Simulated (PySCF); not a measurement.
Bonds: Hf1-C2 2.543 Å, Hf1-C4 2.511 Å, Hf1-C5 2.469 Å, Hf1-C6 2.475 Å, Hf1-C7 2.514 Å, Hf1-Cl12 2.354 Å, Hf1-Cl13 2.351 Å, Hf1-Cl14 2.351 Å, C2-F3 1.319 Å, C2-C4 1.410 Å, C2-C7 1.411 Å, C4-C5 1.421 Å, C5-C6 1.415 Å, C6-C7 1.419 Å. C4 carries H8; C5 carries H9; C6 carries H10; C7 carries H11.

Geometry: PBE0-D3(BJ)/def2-SVP; GIAO shifts from PySCF 2.14.0 with density-fitted response routines, gas phase, scalar relativity only through the core potential, averaged over equivalent atoms.

At B3LYP/pcSseg-1 (def2-TZVP on Hf) (234 basis functions, 81 s wall time on 1 thread of an AMD EPYC, shared host):
```
         atoms  δ (ppm)
            C2    160.3
         C5/C6    112.0
         C4/C7    107.2
            F3   -137.1
        H8/H11     6.27
        H9/H10     6.09
Cl12/Cl13/Cl14    391.7
```

Referencing at the same level of theory: TMS for 13C (σ = 179.24 ppm), 1H (σ = 31.38 ppm); 19F (σ = 171.94 ppm) against CFCl3; 35Cl (σ = 930.46 ppm) vs HCl.

Question: Estimate the result of repeating the calculation with PBE0/pcSseg-1 (def2-TZVP on Hf).

Answer: 
| atoms | δ at PBE0/pcSseg-1 (def2-TZVP on Hf) | change |
| --- | --- | --- |
| C2 | 158.4 | -1.9 |
| C5/C6 | 111.2 | -0.8 |
| C4/C7 | 106.4 | -0.8 |
| F3 | -133.3 | +3.8 |
| H8/H11 | 6.38 | +0.11 |
| H9/H10 | 6.20 | +0.11 |
| Cl12/Cl13/Cl14 | 379.4 | -12.3 |

Shifts are taken against calculated references (same method and geometry level): TMS for 13C (σ = 184.41 ppm) and 1H (σ = 31.27 ppm); 19F (σ = 177.25 ppm) against CFCl3; 35Cl (σ = 943.27 ppm) vs HCl.

The largest change is at Cl12/Cl13/Cl14 (chlorine bonded to Hf). Cost: 234 basis functions, 100 s wall time on 1 thread of an AMD EPYC, shared host. The order of the carbon signals is the same at both levels.

Hf is described by an effective core potential, so it has no shielding of its own here; spin–orbit effects on the atoms bonded to it, which can be large, are absent, and the values of these neighbours are rough. The averaged Cl atoms aren't alike in the static structure (σ from 513 to 553 ppm); the average presumes fast exchange among these sites. Unscaled 19F shifts against computed CFCl3 carry errors that often reach 10 to 50 ppm.
